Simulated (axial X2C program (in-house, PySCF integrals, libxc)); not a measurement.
## Spin–orbit effects along a row: molecules with Na (ions), CCSD(T)

All values come from calculations with an in-house relativistic program for diatomic molecules, spin-free (one-electron X2C) or two-component (2c: spin–orbit coupling with atomic mean-field Coulomb and Gaunt terms, which also bring small scalar terms), in Dyall basis sets with cores contracted in-house; open shells are unrestricted.

Basis sets: At dyall-cv3z, Au dyall-cv3z, Ba dyall-cv3z, Cs dyall-cv3z, Na dyall-cv3z, Re dyall-cv3z. Frozen shells (counts by l): NaCs⁺ Cs 4s3p2d, Na 2s1p, 9 electrons correlated; NaBa⁺ Ba 4s3p2d, Na 2s1p, 10 electrons correlated; NaRe⁺ Re 5s4p2d1f, Na 1s, 15 electrons correlated; NaAu⁺ Au 5s4p2d1f, Na 2s1p, 11 electrons correlated; NaAt⁺ At 5s4p3d1f, Na 2s1p, 7 electrons correlated. Coupled cluster in natural virtuals with an MP2 remainder. Where the outer core of a metal is frozen, bonds come out longer and ionisation energies lower. Frozen cores can differ along the series, which adds to the trend.

```csv
molecule,spin-free state,Re (Å),ωe (cm⁻¹),De (eV),2c state,Re 2c (Å),ωe 2c (cm⁻¹),De 2c (eV)
NaCs⁺,"M_S = 1/2, Λ = 0",4.548,68.0,0.41,Ω = 1/2,4.547,68.0,0.41
NaBa⁺,"M_S = 0, Λ = 0",3.930,108.8,1.16,Ω = 0,3.930,108.9,1.16
NaRe⁺,"M_S = 5/2, Λ = 0",3.168,138.0,n/a,Ω = 5/2,3.171,136.6,n/a
NaAu⁺,"M_S = 1/2, Λ = 0",3.049,113.0,0.34,Ω = 1/2,3.046,114.0,0.34
NaAt⁺,"M_S = 1/2, Λ = 1",3.227,125.6,0.44,Ω = 3/2,3.244,124.6,0.47
```

Question: Work out the shifts from the spin-free to the two-component result.

Answer: 

| molecule | 2c state | ΔRe (Å) | Δωe (cm⁻¹) | ΔDe (eV) |
| --- | --- | --- | --- | --- |
| NaCs⁺ | Ω = 1/2 | -0.001 | 0.0 | 0.00 |
| NaBa⁺ | Ω = 0 | 0.000 | noise | 0.00 |
| NaRe⁺ | Ω = 5/2 | 0.003 | noise | n/a |
| NaAu⁺ | Ω = 1/2 | -0.003 | 1.0 | 0.00 |
| NaAt⁺ | Ω = 3/2 | 0.017 | noise | 0.03 |

Shifts of one unit in the last digit are rounding. Where the truncated virtual spaces of the two runs make Δωe unreliable it is marked noise.

Fragments in 2c: Cs+ + Na, Ba + Na+, Re + Na+, Au + Na+, At + Na+. Each entry is the lowest single determinant of a limited PBE0 search at one distance. De goes to single-determinant-based atoms at the same level (for ions the charge split of lowest energy) and is withheld (n/a) where an atom does not fit its ground term or J level. Main or longest-lived isotopes. One determinant is a doubtful description, or other states lie close, for NaBa⁺, NaRe⁺; these need not be ground states, and all values refer to the states named. With several unpaired electrons the Ω given is that of one determinant, not necessarily of the lowest component.

Cost: 10 timed runs behind this (inputs of 2 atoms) took 9.2 to 64 s of wall time each (median 26 s), on one thread of Arm Neoverse V1 or Intel Xeon Platinum 8581C (Emerald Rapids), where recorded. Some hosts were shared with other jobs, which can slow a run.
